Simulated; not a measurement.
`C=C(C)O[SiH3]`. Total charge 0; spin multiplicity 1.

Cartesian coordinates in Å:
```
C -0.004 1.012 -1.859
C 0.008 0.304 -0.736
C 0.143 -1.180 -0.672
O -0.109 0.949 0.459
Si -0.132 0.366 2.001
H 0.088 0.516 -2.815
H -0.106 2.088 -1.836
H 0.232 -1.603 -1.671
H 1.030 -1.467 -0.097
H -0.727 -1.631 -0.183
H -1.268 -0.570 2.214
H -0.288 1.559 2.860
H 1.132 -0.342 2.335
```

Question: What are the harmonic wavenumbers in cm⁻¹ at PBE0-D4/def2-TZVP (finite differences of forces, unscaled)? (An estimate is asked.)

Answer: The calculation gave: 38i, 134, 169, 216, 400, 447, 503, 697, 709, 742, 754, 861, 910, 949, 957, 973, 1021, 1063, 1095, 1318, 1401, 1423, 1470, 1478, 1737, 2217, 2219, 2264, 3041, 3097, 3158, 3187, 3283.

Wall-clock time of a run on this molecule: PBE0-D4/def2-TZVP vibrational analysis, 2.5 min. It ran on 4 threads of Intel Xeon Platinum 8488C. Shared host; development build.
